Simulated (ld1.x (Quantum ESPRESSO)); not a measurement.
**Pseudopotential generation for uranium (U): TM, PBE, fully relativistic.**

- Element: uranium
- Generator: ld1.x (Quantum ESPRESSO) 7.5
- Type: norm-conserving Troullier–Martins (Kleinman–Bylander form)
- Functional: PBE
- Relativity: fully relativistic
- Frozen core: [Rn]
- Valence charge: 6
- Reference configuration: 5f3 6d1 7s2 7p0
- Partial waves: 7p (bound, empty): rc 4.15 bohr; 6d (bound): rc 3.55 bohr; 5f (bound): rc 1.50 bohr; 7s (bound): rc 3.00 bohr
- Local potential: the s channel
- Core correction: none

Open shells are filled in proportion to 2j + 1 (rel_dist='average').

Poles of the logarithmic derivatives, all-electron (AE) and pseudo (PS). s: poles at 0.2, 3.1 (AE) and 0.1, 1.9, 4.2 (PS) Ry. p1/2: poles at 0.7, 3.8 (AE) and 0.6, 3.0 (PS) Ry. p3/2: poles at -1.5, 1.0, 4.3 (AE) and 0.8, 3.2 (PS) Ry. d3/2: poles at -0.0, 2.1 (AE) and -0.0, 2.4 (PS) Ry. d5/2: poles at 0.0, 2.2 (AE) and 0.0, 2.5 (PS) Ry. f5/2: poles at -0.3, 1.6, 4.2 (AE) and -0.3, 2.0 (PS) Ry. f7/2: poles at -0.2, 1.6, 4.3 (AE) and -0.2, 2.0 (PS) Ry. Test radius 4.52 bohr.

* Cutoffs needed: 100 Ry and 120 Ry (the cutoffs (Ry, on a coarse ladder) from which the occupation-weighted sum of valence levels, in a spherical-Bessel basis at the reference potential, stays within 10 and 1 mRy of its value at 400 Ry)
* Ghost test: no extra level below or beside the all-electron valence levels (p1/2, p3/2, d3/2, d5/2, f5/2, f7/2, s tested) (spherical-Bessel basis up to 400 Ry, 20 bohr box)
* Configuration tests: 3 of 7 tests not solved or not reliable

The run behind this took 3.9 s (wall time) on one thread (processor not recorded).
